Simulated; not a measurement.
Values are calculated unless marked as measured or tabulated.
The dubnium ion Db3+, configuration [Rn] 5f14 6d2. Level of theory: scalar-relativistic Kohn-Sham, OLYP, spin-polarised, spherical densities, finite nucleus; open shells are filled with parallel spins first (spin-orbit coupling, left out, can overturn this in heavy ions); Fermi nuclear charge, rms radius 5.96 fm (estimated from 0.836 A^(1/3) + 0.57 fm) (a radial shooting solver on a logarithmic mesh with Libxc functionals). Some entries of the table are withheld. Estimate them.

| orbital | occ. | eigenvalue (eV) | <r^2> (bohr^2) | <1/r> (bohr^-1) |
|---|---|---|---|---|
| 1s down | 1 | -161636.6 | 0.0001756 | 159.7 |
| 1s up | 1 | -161636.6 | 0.0001756 | 159.7 |
| 2s up | 1 | -31935.51 | 0.002575 | 37.73 |
| 2s down | 1 | -31935.47 | 0.002575 | 37.73 |
| 2p up | 3 | -25041.35 | 0.002515 | 28.72 |
| 2p down | 3 | -25041.31 | 0.002515 | 28.72 |
| 3s up | 1 | -8416.772 | 0.01660 | 13.66 |
| 3s down | 1 | -8416.760 | 0.01660 | 13.66 |
| 3p up | 3 | -6556.801 | 0.01900 | 11.20 |
| 3p down | 3 | -6556.789 | 0.01900 | 11.20 |
| 3d up | 5 | -5267.412 | 0.01606 | 10.20 |
| 3d down | 5 | -5267.383 | 0.01606 | 10.20 |
| 4s up | 1 | -2328.201 | 0.07464 | 5.993 |
| 4s down | 1 | -2328.168 | 0.07464 | 5.993 |
| 4p up | 3 | -1724.115 | 0.09120 | 5.040 |
| 4p down | 3 | -1724.084 | 0.09119 | 5.040 |
| 4d up | 5 | -1232.588 | 0.09831 | 4.534 |
| 4d down | 5 | -1232.550 | 0.09831 | 4.534 |
| 4f up | 7 | -751.6809 | 0.09087 | 4.190 |
| 4f down | 7 | -751.6465 | 0.09086 | 4.190 |
| 5s up | 1 | -578.9230 | 0.2966 | 2.807 |
| 5s down | 1 | -578.8436 | 0.2966 | 2.807 |
| 5p up | 3 | -381.8702 | 0.3894 | 2.348 |
| 5p down | 3 | -381.8129 | 0.3894 | 2.348 |
| 5d up | 5 | -209.0273 | 0.5155 | 1.985 |
| 5d down | 5 | -208.9845 | 0.5153 | 1.985 |
| 6s up | 1 | -111.5091 | 1.373 | 1.208 |
| 6s down | 1 | -111.0403 | 1.359 | 1.214 |
| 6p up | 3 | (1) | 2.187 | 0.9271 |
| 6p down | 3 | (2) | 2.160 | 0.9362 |
| 5f up | 7 | -51.1556 | 0.9547 | 1.469 |
| 5f down | 7 | -50.9149 | 0.9400 | 1.476 |
| 7s up | 0 | -28.6820 | (3) | 0.4823 |
| 7s down | 0 | -28.2538 | (4) | 0.4613 |
| 6d up | 2 | -27.8702 | 4.759 | 0.6173 |
| 6d down | 0 | -26.5690 | 5.103 | 0.6015 |
| 7p up | 0 | -19.5510 | 13.30 | (5) |

Answer. 
(1) 6p up eigenvalue (eV): -64.4094
(2) 6p down eigenvalue (eV): -63.2777
(3) 7s up <r^2> (bohr^2): 7.714
(4) 7s down <r^2> (bohr^2): 8.103
(5) 7p up <1/r> (bohr^-1): 0.3621

Run time: the run behind this took 0.48 s of wall time on one thread (processor not recorded).
